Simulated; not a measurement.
Reactions of C₂H₆OSi, SMILES `CC[Si]O`.

Calculated with an electronic-structure code (gas phase, PBE0-D4/def2-TZVP geometries, no zero-point term in ΔE). CCSD(T)/CBS adds triple-zeta CCSD(T) − MP2 to the extrapolated MP2 energy (def2 sets, frozen cores). This one scheme is used for every species. Functionals use def2-TZVPP. Elements past krypton have def2 core potentials. For Br, Sn outer-core shells are correlated without core-valence functions, which leaves a few kJ/mol of doubt a bond. Scalar relativity is left out up to krypton. Each species was taken in one conformer, which may not be the lowest.

| reaction | PBE-D4 (kcal/mol) | PBE0-D4 (kcal/mol) |
| --- | --- | --- |
| `CC[Si]O` + `[F][AlH][NH][SiH3]` → `[CH3][Al]([F])[NH][SiH3]` + `C[Si]O` | -14.0 | -14.0 |
| `CC[Si]O` + `[SiH3][SnH3]` → `C[CH2][SnH2][SiH3]` + `O[SiH]` | 7.0 | 7.1 |
| `CC[Si]O` + `O[Si]Cl` → `O[Si]O` + `CC[Si]Cl` | -0.5 | -1.0 |
| `CC[Si]O` + `[NH2][Sn][Br]` → `N[Si]O` + `C[CH2][Sn][Br]` | -7.3 | -8.7 |

Q: Give the CCSD(T)/CBS values in the same order. (An estimate is asked.)

A: The calculation gave: -14.0, 4.4, -1.5, -9.3 kcal/mol.

Largest T1 diagnostic: 0.016, for `O[SiH]`.

Wall times of runs on species here: PBE0-D4/def2-TZVP vibrational analysis (11 runs), 6 s to 2.5 min each. They ran on 2 to 4 threads of various AMD EPYC, Arm Neoverse and Intel Xeon processors (where recorded). Some shared hosts; development build.
